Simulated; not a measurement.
The numbers below are computed, except where a source is named.
Polarisability of the mendelevium ion Md4+, [Rn] 5f11, at imaginary frequency. Level of theory: scalar-relativistic Kohn-Sham, LDA (Slater exchange, VWN5 correlation), spin-unpolarised, spherical densities, finite nucleus; Fermi nuclear charge, rms radius 5.89 fm (estimated from 0.836 A^(1/3) + 0.57 fm) (a radial shooting solver on a logarithmic mesh with Libxc functionals). Response by self-consistent Sternheimer equations with the Hartree and adiabatic LDA kernel, the relativistic mass of each level held fixed and spin-orbit coupling left out.

w (hartree),alpha1(iw) (bohr^3)
0.00266,5.150
0.0143,5.149
0.0360,5.146
0.0697,5.136
0.118,5.109
0.186,5.051
0.280,4.936
0.413,4.723
0.605,4.361
0.892,3.796
1.35,3.009
2.12,2.073
3.59,1.171
6.94,0.4831
17.5,0.1124

Static values: alpha1 = 5.150 bohr^3 (0.7632 angstrom^3; uncoupled 10.59). C6 = 34.03, triple-dipole C9 = 121.9 atomic units. One-pole (London) frequency 4 C6 / (3 alpha1^2) = 1.711 hartree, against 1.950 for minus the highest occupied eigenvalue.

Run time: the run behind this took 1.1 s of wall time on one thread (processor not recorded).
